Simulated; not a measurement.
All-electron atom: W2+ in [Kr] 4d10 4f14 5p6 5d4 5f2 (not the ground configuration). Method: Dirac Kohn-Sham, PBEsol, spin-unpolarised, spherical densities, point nucleus; open shells fill j = l - 1/2 first; computed with a radial shooting solver on a logarithmic mesh with Libxc functionals.

Normalised radial functions P(r) = r R(r) (large component), r in bohr:

r           5d3/2
0.002821   0.0002
0.00331    0.0002
0.003885   0.0003
0.004559   0.0005
0.00535    0.0007
0.006228   0.0010
0.007308   0.0016
0.008577   0.0023
0.01006    0.0035
0.01181    0.0051
0.01375    0.0075
0.01614    0.0110
0.01894    0.0161
0.02222    0.0233
0.02608    0.0335
0.03036    0.0466
0.03562    0.0650
0.04181    0.0889
0.04906    0.1186
0.05757    0.1538
0.06702    0.1905
0.07865    0.2290
0.0923     0.2611
0.1083     0.2778
0.1271     0.2686
0.1492     0.2237
0.1736     0.1428
0.2038     0.0198
0.2391    -0.1277
0.2806    -0.2732
0.3293    -0.3817
0.3834    -0.4193
0.4499    -0.3683
0.528     -0.2224
0.6196    -0.0008
0.7271     0.2600
0.8464     0.5034
0.9933     0.7142
1.166      0.8463
1.368      0.8837
1.605      0.8301
1.869      0.7137
2.193      0.5524
2.574      0.3852
3.02       0.2401
3.544      0.1326
4.159      0.0635
4.842      0.0271
5.682      0.0091
6.668      0.0024
7.825      0.0005
9.182      0.0001
10.69      0.0000
12.54      0.0000
14.72      0.0000

5d3/2: eigenvalue -33.672 eV, 2 radial nodes at r = 0.208, 0.620 bohr, <r> = 1.60 bohr, 90 % of the charge inside 2.40 bohr.

Timing: the calculation behind this took 0.18 s of wall time on one thread of Arm Neoverse V2. The host was shared with other jobs, which can slow a run.
